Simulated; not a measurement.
Molecule: InF₃, net charge 0, triplet state. SMILES of the parent species: [F][In]([F])[F]
Geometry from a B3LYP-D3(BJ)/def2-TZVP optimisation:
```xyz
4

In    -0.0975    -0.2383    -0.3262
F     -1.6985    -0.6329     0.7488
F      0.6395     1.7392     0.0902
F      1.5897     0.1909     0.9371
```
Charge 0, spin multiplicity 3.

Parts of the frozen-core correlation energy in STO-3G (hartree). Frozen orbitals: 26; correlated occupied orbitals by spin: 13 and 11; virtual: 3 and 5.

| term | value |
|---|---|
| reference (HF) | -5976.89453 |
| MP2 opposite-spin | -0.04065 |
| MP2 same-spin | (withheld) |
| CCSD correlation | (withheld) |
| (T) | (withheld) |
| T1 diagnostic | 0.041 |
| largest doubles amplitude | 0.094 |
| <S^2> of the reference | 2.101 |

Q: Fill in the missing entries.

A: 
- MP2 same-spin, value: -0.01269
- CCSD correlation, value: -0.08931
- (T), value: -0.00823
